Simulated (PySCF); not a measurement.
## Am⁸²⁺: ionisation energy

Am⁸²⁺ [Ne] 3s2 3p1 [3p1/2^1, M_J = 1/2] → Am⁸³⁺ [Ne] 3s2, as a difference of total energies. Calculation: PySCF 2.14, in an even-tempered Gaussian basis (17 s from 35 bohr⁻², ratio 2.4; 15 p from 45 bohr⁻², ratio 2.4; 4 d from 150 bohr⁻², ratio 2.6; 4 f from 220 bohr⁻², ratio 2.6); the two-component X2C-1e Hamiltonian. Correlated levels: 1s2 frozen; the 50 highest virtual spinors dropped. "Screened" scales the spin-orbit matrix elements by Boettger's factors to mimic the two-electron term; Breit and QED terms are absent.

```
                    method  ionisation energy (eV)
           GHF (spin-free)                 11691.0
          GMP2 (spin-free)                 11691.8
 GHF (screened spin-orbit)                 12617.8
GMP2 (screened spin-orbit)                 12617.5
```

Breit and QED terms and the two-electron picture change are absent.

The spin-free rows lack the spin-orbit shift.

For comparison: 12600 ± 170 eV (theoretical estimate listed by NIST; NIST Atomic Spectra Database, ionization energies).
